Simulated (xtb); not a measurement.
FSn, doublet, geometry from GFN2-xTB of the parent state (such geometries of metal compounds can be far from the true shape) (a state made from the parent by changing its charge; the spin is typed, not shown lowest).

Input for xtb:
```
$ xtb mol.xyz --gfn 2 --chrg 0 --uhf 1 --json

# file mol.xyz
2

Sn    -0.00000000    -0.00000000    -0.31245265
F      0.00000000     0.00000000     1.73584808
```

Predict the total energy from GFN2-xTB (xtb 6.7.1).

-6.8457 Eh

What is the computed dipole moment (GFN2-xTB)?

4.45 D

What is the computed partial charges in atom order (GFN2-xTB)?

Sn1 0.33, F2 -0.33
